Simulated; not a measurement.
Total energies of W(C6H5CF3)(CO)3 (C₁₀H₅F₃O₃W) from the program at r2SCAN0-D4/def2-TZVP, gas phase (1 Eh = 27.2114 eV = 2625.5 kJ/mol). The reference geometry is relaxed at PBE-D4/def2-SVP.

| atom | x (Å) | y (Å) | z (Å) |
| --- | --- | --- | --- |
| W1 | 0.373 | 0.727 | 0.568 |
| C2 | -0.390 | -1.197 | -0.556 |
| C3 | -0.235 | -2.646 | -0.166 |
| F4 | -0.818 | -2.903 | 1.027 |
| F5 | 1.067 | -3.002 | -0.088 |
| F6 | -0.819 | -3.461 | -1.081 |
| C7 | 0.596 | -0.554 | -1.375 |
| C8 | 0.409 | 0.790 | -1.822 |
| C9 | -0.724 | 1.526 | -1.358 |
| C10 | -1.730 | 0.898 | -0.557 |
| C11 | -1.532 | -0.444 | -0.120 |
| H12 | 1.493 | -1.114 | -1.671 |
| H13 | 1.166 | 1.271 | -2.455 |
| H14 | -0.840 | 2.580 | -1.645 |
| H15 | -2.609 | 1.464 | -0.222 |
| H16 | -2.263 | -0.921 | 0.547 |
| C17 | 0.748 | 2.597 | 1.159 |
| O18 | 0.946 | 3.706 | 1.468 |
| C19 | 2.263 | 0.304 | 1.045 |
| O20 | 3.371 | 0.020 | 1.280 |
| C21 | -0.082 | 0.318 | 2.466 |
| O22 | -0.390 | 0.042 | 3.558 |

```csv
state,geometry,energy (Eh)
charge 0 singlet,reference,-976.27588
charge 1 doublet,reference,-975.98593
charge -1 doublet,reference,-976.30478
charge 0 triplet,relaxed at PBE-D4/def2-SVP,-976.19775
```

In the def2 sets W takes a core potential; there is no spin–orbit coupling. Single mean-field runs in def2-TZVP are fitted with def2-universal-jkfit.

Q: Work out the vertical ionisation energy to the doublet.

A: E(charge 1 doublet) − E(charge 0 singlet) = -975.98593 − (-976.27588) = 0.28995 Eh = 7.89 eV. For comparison, −ε of the highest occupied level is 6.55 eV at this level, 1.34 eV less.

Q: Work out the vertical electron affinity, to the doublet.

A: E(charge 0 singlet) − E(charge -1 doublet) = -976.27588 − (-976.30478) = 0.02890 Eh = 0.79 eV. The basis lacks diffuse functions, which makes affinities too small.

Q: Give the fundamental gap IE − EA, the Mulliken electronegativity (IE + EA)/2 and the hardness (IE − EA)/2.

A: From the values in Eh: IE − EA = 0.28995 − 0.02890 = 0.26105 Eh = 7.10 eV; (IE + EA)/2 = 4.34 eV; (IE − EA)/2 = 3.55 eV. The HOMO–LUMO gap of the same run is 4.40 eV, 2.70 eV smaller than the fundamental gap.

Q: Which of the charge 0 states is lowest, and how far above it are the others?

A: The singlet. triplet: -976.19775 − (-976.27588) = 0.07813 Eh = 205.1 kJ/mol. A quintet, which d6 allows, wasn't run and may lie lower.

At r2SCAN0-D4/def2-TZVP the highest occupied level of the charge -1 doublet lies above zero (up to 0.62 eV). By energy differences its removal costs 0.79 eV (vertical, to the charge 0 singlet, at r2SCAN0-D4/def2-TZVP); self-interaction error and the lack of diffuse functions both raise the level.

Run times: 4 timed runs behind this (r2SCAN0-D4/def2-TZVP single point; inputs of 22 atoms) took 4.8 to 21 s of wall time each, on one NVIDIA H100 GPU, with 2 threads of AMD EPYC 7R13. Launch command: `dft run in.yaml --threads 2 --pin off --events-out ev --progress --plain --max-ram 22528MiB --backend cuda --devices 0, --max-vram 18GiB`. The hosts and some GPUs were shared with other jobs. The program was a development build.
